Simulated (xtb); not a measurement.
ClGa (SMILES [Cl][Ga]), singlet, from a rough starting geometry (GFN-xTB shapes and energies of metal compounds can be far from the true ones).

Here is a job for xtb.
```
$ xtb mol.xyz --gfn 2 --opt vtight --json

# file mol.xyz
2

Ga    -0.61815405    -0.58546965    -0.60405372
Cl     0.67249847     0.55605614     0.63410617
```

### Question
What does this run give for the total energy at the end of the optimisation, dipole moment?

### Answer

| Quantity | Value |
|---|---|
| total energy at the end of the optimisation | -5.833687 Ha |
| dipole moment | 3.66 D |
